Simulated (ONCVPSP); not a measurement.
# PBEsol ONCV dataset for Ta, scalar-relativistic all-electron reference.

| Item | Value |
| --- | --- |
| Element | Ta (Z = 73) |
| Generator | ONCVPSP 4.0.1 |
| Type | optimised norm-conserving Vanderbilt (ONCV) |
| Functional | PBEsol |
| Relativity | scalar-relativistic |
| Frozen core | [Kr] 4d10 |
| Valence charge | 27 |
| Reference configuration | 4f14 5s2 5p6 5d3 6s2 |
| Partial waves | 5s+6s: rc 1.95 bohr, ncon 4, nbas 7, qcut 5.8 1/bohr, 2 projectors; 5p: rc 1.70 bohr, ncon 3, nbas 8, qcut 8 1/bohr, 2 projectors, debl 1.3 Ha; 5d: rc 1.90 bohr, ncon 3, nbas 7, qcut 4.6 1/bohr, 3 projectors, debl 3.1 Ha; 4f: rc 1.10 bohr, ncon 4, nbas 9, qcut 15.6 1/bohr, 2 projectors, debl 2.3 Ha |
| Local potential | polynomial inside 1.00 bohr (lpopt 5, dvloc0 0 Ha) |
| Core correction | Teter function, fcfact 4.25, rcfact 1.75 |

In the p channel the program set the typed energies aside and used -1.449, 0.250 Ha.

All-electron outer shells of the reference configuration (PBEsol, scalar-relativistic, ld1.x):

| shell | level (eV) | outermost node (bohr) | outermost maximum (bohr) |
| --- | --- | --- | --- |
| 4d | -222.03 | 0.22 | 0.46 |
| 5s | -73.03 | 0.54 | 0.98 |
| 5p | -39.42 | 0.58 | 1.13 |
| 4f | -24.73 | – | 0.44 |
| 6s | -5.47 | 1.32 | 2.78 |
| 5d | -3.62 | 0.65 | 1.58 |

(1) Estimate the cutoffs (Ha) at which the residual kinetic energy of the hardest occupied pseudo-wave falls to 1 and 0.1 mHa per electron.

(2) What does a ghost test show?

(3) Which valence shell sets the plane-wave cutoff?

(4) Tests: 4f14 5s2 5p6 5d3 6s1; 4f14 5s2 5p6 5d3 6s0; 4f14 5s2 5p6 5d2 6s0; 4f14 5s2 5p6 5d3 6s0 6p1. Which has the largest error in its energy relative to the reference configuration, and how large is it?

## Answers

(1) 107 Ha and 117 Ha.

(2) Ghosts flagged at negative energy: s at -25.5 eV; GHOST(+) flags only above 600 eV. A true bound ghost makes a file unfit for plane-wave use.

(3) 4f: 107 Ha for 1 mHa per electron, against 20 Ha for 5p.

(4) 4f14 5s2 5p6 5d2 6s0, with -15 meV (all-electron minus pseudo) on +47.09 eV.

The ONCVPSP run behind this took 6.2 s of wall time on one thread (processor not recorded). The command was `oncvpsp.x < Ta.dat > Ta.out`.
